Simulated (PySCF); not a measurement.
Members of one series of related molecules.

All values: B3LYP/def2-SVPD (PySCF) at GFN2-xTB geometries, gas phase, one conformer each. Core orbitals are frozen in the response; Δα² is half the sum of the squared differences of the principal polarisabilities.

(1) Rank by dipole moment, lowest first.
A. `c1(snnc1C(F)(F)F)C`
B. `c1(C(F)(F)F)c(snn1)C#C`
C. `[CH3:1][O:2][c:3]1[cH:4][s:5][n:6][n:7]1` with C1–O2–C3–C4 180°
D. `Clc1csnn1`
E. `s1cc(nn1)C(F)(F)F`

(2) Rank by mean static polarisability, lowest first.
A. `COc1csnn1`
B. `C#Cc1snnc1C(F)(F)F`
C. `CC1=C(C(F)(F)F)N=NS1`
D. `n1c(Cl)csn1`

(3) Rank by polarisability anisotropy Δα, lowest first.
A. `Clc1csnn1`
B. `C#CC1=C(C(F)(F)F)N=NS1`
C. `s1nnc(C(F)(F)F)c1`
D. `Cc1snnc1C(F)(F)F`

## Answers

(1) C (2.18 D), D (3.37 D), E (3.86 D), B (4.10 D), A (4.44 D).

(2) D (9.97 Å³), A (10.51 Å³), C (11.74 Å³), B (13.77 Å³).

(3) C (5.01 Å³), D (5.29 Å³), A (6.38 Å³), B (8.89 Å³).

All values together:

```csv
SMILES,change,formula,μ (D),HOMO (eV),LUMO (eV),α (Å³),Δα (Å³),electrons,α per electron (Å³)
FC(F)(F)c1csnn1,parent,C3HF3N2S,3.86,-7.88,-2.48,9.91,5.01,76,0.130
Clc1csnn1,CF3 replaced by Cl,C2HClN2S,3.37,-7.65,-2.22,9.97,6.38,60,0.166
COc1csnn1,CF3 replaced by OCH3,C3H4N2OS,2.18,-6.93,-1.82,10.51,6.39,60,0.175
C#Cc1snnc1C(F)(F)F,H replaced by ethynyl,C5HF3N2S,4.10,-7.78,-3.06,13.77,8.89,88,0.156
Cc1snnc1C(F)(F)F,H replaced by CH3,C4H3F3N2S,4.44,-7.59,-2.30,11.74,5.29,84,0.140
```

Conformers: `[CH3:1][O:2][c:3]1[cH:4][s:5][n:6][n:7]1` with C1–O2–C3–C4 180°.

Q: Give the shifts from the parent, `FC(F)(F)c1csnn1`.

A: 
```
            SMILES  change in μ (D)  change in HOMO (eV)  change in LUMO (eV)  change in mean α (Å³)
         Clc1csnn1            -0.49                +0.23                +0.26                  +0.06
         COc1csnn1            -1.68                +0.95                +0.66                  +0.60
C#Cc1snnc1C(F)(F)F            +0.24                +0.10                -0.58                  +3.86
  Cc1snnc1C(F)(F)F            +0.58                +0.29                +0.18                  +1.83
```

Run times: 5 timed runs behind this (TDDFT B3LYP/def2-SVPD; inputs of 7 to 13 atoms) took 15 s to 3.2 min of wall time each (median 96 s), on one thread of Arm Neoverse V1 (where recorded). Some hosts were shared, so the times are rough.
